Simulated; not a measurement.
Species: No. Configuration: [Rn] 5f14 7s2. Calculated with a radial shooting solver on a logarithmic mesh with Libxc functionals: scalar-relativistic Kohn-Sham, r2SCAN, spin-polarised, spherical densities, finite nucleus; meta-GGA in the generalised Kohn-Sham scheme; Fermi nuclear charge, rms radius 5.9 fm (estimated from 0.836 A^(1/3) + 0.57 fm).

Radial electron density D(r) = 4 pi r^2 rho(r):

| r (bohr) | D(r) (e/bohr) |
|---|---|
| 0.0009565 | 36.90 |
| 0.001131 | 44.64 |
| 0.001338 | 53.61 |
| 0.001583 | 63.84 |
| 0.001873 | 75.28 |
| 0.002216 | 87.75 |
| 0.0026 | 100.3 |
| 0.003076 | 113.7 |
| 0.003638 | 126.5 |
| 0.004304 | 137.9 |
| 0.005091 | 146.7 |
| 0.006023 | 152.0 |
| 0.007068 | 153.2 |
| 0.008361 | 150.2 |
| 0.00989 | 144.0 |
| 0.0117 | 136.9 |
| 0.01384 | 132.3 |
| 0.01637 | 134.0 |
| 0.01937 | 144.6 |
| 0.02273 | 162.4 |
| 0.02688 | 184.7 |
| 0.0318 | 202.3 |
| 0.03762 | 206.8 |
| 0.0445 | 195.5 |
| 0.05264 | 176.2 |
| 0.06178 | 164.3 |
| 0.07308 | 170.0 |
| 0.08645 | 190.2 |
| 0.1023 | 203.5 |
| 0.121 | 190.3 |
| 0.1431 | 157.1 |
| 0.1679 | 133.8 |
| 0.1986 | 137.0 |
| 0.235 | 152.0 |
| 0.278 | 145.5 |
| 0.3288 | 110.4 |
| 0.389 | 72.95 |
| 0.4565 | 56.57 |
| 0.54 | 55.62 |
| 0.6388 | 53.94 |
| 0.7556 | 44.80 |
| 0.8939 | 33.33 |
| 1.057 | 24.21 |
| 1.251 | 17.46 |
| 1.468 | 12.12 |
| 1.736 | 7.434 |
| 2.054 | 4.089 |
| 2.43 | 2.156 |
| 2.874 | 1.243 |
| 3.4 | 0.8372 |
| 3.99 | 0.5985 |
| 4.72 | 0.3799 |
| 5.583 | 0.1996 |
| 6.605 | 0.08246 |
| 7.813 | 0.02578 |
| 9.242 | 0.005899 |
| 10.85 | 0.001052 |
| 12.83 | 0.0001192 |

D(r) has 5 maxima, at r = 0.00685, 0.0361, 0.103, 0.249, 0.567 bohr, and minima at 0.0145, 0.0643, 0.179, 0.498 bohr, inside which lie 1.80, 10.72, 30.32, 63.28 electrons.

Timing: the calculation behind this needed 0.54 s on one thread (processor not recorded).
